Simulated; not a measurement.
Input:

Input:
```yaml
crystal:
  periodic: [false, false, false]
  atoms:
    - {symbol: N, position_ang: [-0.00000000, -0.00000000, -0.90472069]}
    - {symbol: P, position_ang: [0.00000000, 0.00000000, 0.55016401]}
    - {symbol: H, position_ang: [-0.00000000, -0.00000000, -1.91941528]}
basis:
  gaussian:
    orbitals: def2-TZVP
hamiltonian:
  xc: {name: wB97X-V}
total_charge: 1
relax: {f_tol: 0.003, max_steps: 100}
```

### Question
Predict the final energy.

### Answer
-396.33597 Eh (wB97X-V/def2-TZVP). The basis has 74 functions.

It need not be the lowest isomer of its formula.
